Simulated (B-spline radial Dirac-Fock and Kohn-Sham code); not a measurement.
Db⁶⁺: non-radiative channels of the 4s vacancy

System: dubnium as Db⁶⁺ in the configuration [Rn] 5f13 (tabulated as the ground configuration, which this calculation does not bear out).

Model: one-electron (LDA, Dirac) transition rates at Dirac-Fock energies. Program: a radial finite-basis atomic code. Kinetic energies are configuration averages from the vacuum level; the two-hole energies are estimated from single-hole states.

```csv
transition,kinetic energy (eV),width (meV),share (%)
N1-N3O1,30.50,728,5.3
N1-N2O6,89.13,1390,10.0
N1-N2O7,92.87,1510,10.9
N1-N3O2,126.2,944,6.8
N1-N3O3,263.2,597,4.3
N1-N3O4,404.8,461,3.3
N1-N3O5,425.5,569,4.1
N1-N5O1,459.8,482,3.5
N1-N6O1,–,424,3.1
N1-N7O1,–,544,3.9
```

A dash stands for an energy that rests on an unreliable hole state.

Coster-Kronig rates are the weakest part of this model and often come out 1.5 to 2.5 times too large. The listed channels hold 55 % of the non-radiative rate. Summed by principal shells, of 13.8 eV in all: NNO 75.2 %, NNP 11.3 %, NNN 8.3 %, NOO 4.4 %, NOP 0.8 %.
